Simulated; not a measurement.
`CC(C)[O][SnH2][F]` + `CCS` → `CCSC(C)C` + `[OH][SnH2][F]`  (substitution at a C–O bond)

Program: an electronic-structure code. Geometries: PBE0-D4/def2-TZVP. ΔE: electronic, gas phase. CCSD(T)/CBS is the MP2 limit (def2-TZVPP, def2-QZVPP) plus CCSD(T) − MP2 in def2-TZVPP, frozen cores. DFT in def2-TZVPP. Elements past krypton have def2 core potentials. For Sn outer-core shells are correlated without core-valence functions, which leaves a few kJ/mol of doubt a bond. One conformer a species, not always the lowest.

`CC(C)[O][SnH2][F]`:

Z-matrix (Å, degrees):
```
C
C 1 1.514
H 1 1.093 2 109.8
H 1 1.091 2 110.7 3 119.5
H 1 1.093 2 110.8 3 -119.9
C 2 1.517 1 112.2 3 60.9
O 2 1.422 1 107.4 3 -60.7
H 2 1.103 1 108.3 3 -179.2
H 6 1.093 2 109.8 1 -59.9
H 6 1.093 2 111.2 1 -179.4
H 6 1.093 2 110.8 1 60.0
Sn 7 1.943 2 121.4 1 -154.6
F 12 1.926 7 106.4 2 -68.5
H 12 1.702 7 110.1 2 44.0
H 12 1.692 7 106.8 2 177.9
```

`CCS`:

```xyz
9

C    -0.326    0.630   -0.652
C     0.049   -0.684    0.000
S     0.128   -0.618    1.810
H    -1.282    0.994   -0.273
H    -0.404    0.512   -1.737
H     0.427    1.395   -0.452
H    -0.706   -1.448   -0.204
H     0.997   -1.065   -0.384
H     1.118    0.285    1.893
```

`CCSC(C)C`:

Cartesian coordinates in Å:
```
C -2.146 -0.162 -1.910
C -0.833 -0.060 -1.157
S -1.164 -0.198 0.613
C 0.488 -0.018 1.354
C 1.091 1.357 1.122
C 1.437 -1.136 0.957
H -1.973 -0.086 -2.986
H -2.639 -1.116 -1.712
H -2.830 0.637 -1.617
H -0.156 -0.859 -1.469
H -0.351 0.898 -1.368
H 0.255 -0.121 2.419
H 2.023 1.462 1.686
H 0.406 2.146 1.435
H 1.331 1.511 0.067
H 1.694 -1.078 -0.104
H 0.996 -2.115 1.147
H 2.371 -1.060 1.522
```

`[OH][SnH2][F]`:

Z-matrix (Å, degrees):
```
Sn
F 1 1.922
O 1 1.948 2 105.3
H 1 1.692 2 107.5 3 112.7
H 1 1.701 2 104.3 3 -117.9
H 3 0.960 1 114.0 2 -61.1
```

```csv
level,ΔE (kcal/mol),difference from CCSD(T)/CBS
PBE-D4,-6.6,0.0
r2SCAN-D4,-5.9,0.7
PBE0-D4,-6.8,-0.2
ωB97M-V,-6.2,0.4
r2SCAN,-5.7,0.9
PBE0,-6.3,0.3
MP2/def2-TZVPP,-8.3,-1.7
CCSD(T)/def2-TZVPP,-6.0,0.6
HF/def2-QZVPP,-3.0,3.6
MP2/CBS(def2),-9.0,-2.4
CCSD(T)/CBS,-6.6,0
```

Largest T1 diagnostic among the species: 0.014.

In def2-TZVPP, CCSD(T) changes the Hartree–Fock value by −2.9 kcal/mol (the triples alone add −0.5 kcal/mol) and MP2 changes it by −5.3 kcal/mol. The D4 term adds −1.0 kcal/mol with B3LYP and −0.5 kcal/mol with PBE0; it sums over pairs of atoms, weighted by their polarisabilities, and B3LYP, whose exchange is more repulsive, gets the larger term.

B3LYP here is the variant with VWN-RPA as its local correlation; programs differ in this.

CCSD(T)/CBS has its own doubt, a few kJ/mol and more with outer-core shells, so smaller differences from it don't rank the levels.

Wall times of runs on species here (6 to 18 atoms): B97M-V/def2-TZVPP single point (3 runs), 3.8 to 11 s each on 2 to 4 threads, plus one NVIDIA H100 GPU for one of the runs; r2SCAN-D4/def2-TZVPP single point (4 runs), 2.3 to 12 s each on 2 to 4 threads, plus one NVIDIA H100 GPU for 2 of the runs; MP2/def2-QZVPP single point (4 runs), 8 to 13 s each on 2 to 4 threads, plus one NVIDIA H100 GPU for 2 of the runs; PBE0-D4/def2-TZVP vibrational analysis (2 runs), 45 to 50 s each on 2 to 4 threads. They ran on AMD EPYC 7R13 or Intel Xeon Platinum 8259CL (where recorded). Some hosts and some GPUs were shared with other jobs. The program was a development build.
